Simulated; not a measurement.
The numbers below are computed, except where a source is named.
Am, 95 electrons, occupied as [Hg] 5f(up 3.5, down 3.5) 7s2 6p(up 3, down 3) (fractional occupations, a model configuration). Level of theory: scalar-relativistic Kohn-Sham, r2SCAN, spin-polarised, spherical densities, finite nucleus; meta-GGA in the generalised Kohn-Sham scheme; Fermi nuclear charge, rms radius 5.9048 fm (a radial shooting solver on a logarithmic mesh with Libxc functionals).

Local quantities along the radius. ELF = 1/(1 + alpha^2) is the electron localisation function; alpha = (tau - tau_W)/tau_unif compares the Pauli kinetic energy density with that of the uniform gas (summed over spins). tau is taken from the large components.

```
   r/bohr * ELF (the largest magnitude, 1, reaches the edge; | marks zero)
0.0007287 |                                                      *
0.0008552 |                                                      *
 0.001012 |                                                      *
 0.001187 |                                                      *
 0.001393 |                                                      *
 0.001635 |                                                      *
 0.001918 |                                                      *
 0.002251 |                                                      *
 0.002642 |                                                      *
   0.0031 |                                                      *
 0.003668 |                                                      *
 0.004304 |                                                      *
 0.005051 |                                                     *
 0.005927 |                                                     *
 0.006956 |                                                    *
 0.008162 |                                                  *
 0.009579 |                                              *
  0.01124 |                                      *
   0.0133 |                            *
   0.0156 |                    *
  0.01831 |                 *
  0.02149 |                    *
  0.02522 |                          *
  0.02959 |                                  *
  0.03473 |                                       *
  0.04075 |                                        *
  0.04821 |                                    *
  0.05657 |                           *
  0.06639 |                   *
  0.07791 |                   *
  0.09143 |                           *
   0.1073 |                                    *
   0.1259 |                                      *
   0.1478 |                               *
   0.1748 |                   *
   0.2051 |                 *
   0.2407 |                            *
   0.2825 |                                     *
   0.3315 |                                     *
    0.389 |                             *
   0.4565 |                 *
   0.5357 |                  *
   0.6337 |                              *
   0.7436 |                                  *
   0.8727 |                             *
    1.024 |                      *
    1.202 |                     *
     1.41 |                          *
    1.655 |                             *
    1.942 |                         *
    2.297 |                *
    2.696 |        *
    3.164 |      *
    3.713 |            *
    4.357 |                           *
    5.113 |                                       *
        6 |                                            *
    7.041 |                                          *
    8.329 |                                 *
    9.775 |               *
    11.47 |  *
    13.46 *
```

On this mesh the ELF has minima near r = 0.018, 0.066, 0.21, 0.46, 1.2, 3.2 bohr, which separate the shells, and maxima near 0.041 (0.74), 0.13 (0.70), 0.33 (0.70), 0.74 (0.64), 1.7 (0.54), 6.0 (0.81).

The run behind this took 0.3 s of wall time on one thread of Arm Neoverse V2. The host was shared, so the time is rough.
